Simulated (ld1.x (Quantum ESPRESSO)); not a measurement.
# PBE TM dataset for Ce, scalar-relativistic all-electron reference.

The input file (ld1.x (Quantum ESPRESSO) 7.5):

```
&input
   title='Ce', zed=58., rel=1, dft='PBE', iswitch=3,
   config='[Xe] 4f1 5d1 6s1.75 6p0.25',
   nld=4, rlderiv=3.25, eminld=-5.0, emaxld=5.0, deld=0.02
 /
 &inputp
   pseudotype=2, tm=.true., lloc=2,
   nlcc=.false.,
   file_pseudopw='Ce.UPF', file_wfcaegen='ae.wfc', file_wfcncgen='nc.wfc', file_beta='beta', file_chi='chi'
 /
4
5S  1  0   2.00   0.00  1.80  1.80  0.0
5P  2  1   6.00   0.00  2.60  2.60  0.0
4F  4  3   1.00   0.00  1.70  1.70  0.0
5D  3  2   1.00   0.00  3.00  3.00  0.0
 &test
   configts(1)='4f1 5s2 5p6 5d1 6s1.75 6p0.25'
 /
```

Command:

```bash
ld1.x < Ce.in > Ce.out
```

Output (shortened: banner, matrices, multipoles, cross overlaps and the repeated all-electron block are left out):

```
[... start of the log left out ...]
     Warning: convergence not achieved
     Computing logarithmic derivative in   3.26522
     Computing the partial wave expansion
     R is outside the sphere for l=    0 j= 0.00
     R is outside the sphere for l=    1 j= 0.00
       no projector for channel:   2
     R is outside the sphere for l=    3 j= 0.00

     ---------------------- Testing the pseudopotential ----------------------

     Ce
     scalar relativistic calculation

     atomic number is 58.00   valence charge is 12.00
     dft =PBE   lsd =0 sic =0 latt =0  beta=0.20 tr2=1.0E-14
     mesh =1255 r(mesh) = 100.94310 xmin = -7.00 dx = 0.01250

     n l     nl             e AE (Ry)        e PS (Ry)    De AE-PS (Ry)
     4 3     4F   1( 1.00)       -0.41691       -0.00000       -0.41691  !
     1 0     5S   1( 2.00)       -3.00482       -0.00010       -3.00472  !
     2 1     5P   1( 6.00)       -1.72826       -0.00000       -1.72826  !
     3 2     5D   1( 1.00)       -0.24202       -0.00000       -0.24202  !
     2 0     6S   1( 1.75)       -0.28742       -0.00083       -0.28659  !
     3 1     6P   1( 0.25)       -0.10936       -0.00000       -0.10936  !

     eps = 3.9E-02  iter =201

     Etot =  -17720.875943 Ry,   -8860.437971 Ha, -241104.799950 eV
     Etotps =    -0.162548 Ry,      -0.081274 Ha,      -2.211579 eV

     Ekin =       7.417242 Ry,       3.708621 Ha,     100.916723 eV
     Encl =      -7.520942 Ry,      -3.760471 Ha,    -102.327629 eV
     Ehrt =       0.249191 Ry,       0.124596 Ha,       3.390423 eV
     Ecxc =      -0.308040 Ry,      -0.154020 Ha,      -4.191096 eV

     ---------------------- End of pseudopotential test ----------------------
```

The run took about 4.6 s on one core of a shared server CPU.
